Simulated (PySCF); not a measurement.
F3Ga. Atoms are numbered in the order given.

```xyz
4

Ga     0.0000     0.0000     0.0000
F     -1.7274     0.0000     0.0000
F      0.8637     1.4959     0.0000
F      0.8637    -1.4959     0.0000
```
Charge 0, spin multiplicity 1.

Geometry: PBE0-D3(BJ)/def2-SVP. The isomer is the one that the SMILES or the coordinates give; other isomers of the formula were not compared.

Method: PySCF with PBE/def2-TZVPD.

Mulliken values depend strongly on the basis, most of all with diffuse functions as here. Atomic charges (e):

| atom | IAO | meta-Löwdin | Mulliken |
|---|---|---|---|
| Ga1 | ___ | 1.38 | 0.69 |
| F2 | ___ | -0.46 | -0.23 |
| F3 | ___ | -0.46 | -0.23 |
| F4 | ___ | -0.46 | -0.23 |

Problem. Complete the blanks. (Estimate from the structure and the level; the computed values follow.)

Solution. 
- Ga1, IAO: 1.44
- F2, IAO: -0.48
- F3, IAO: -0.48
- F4, IAO: -0.48
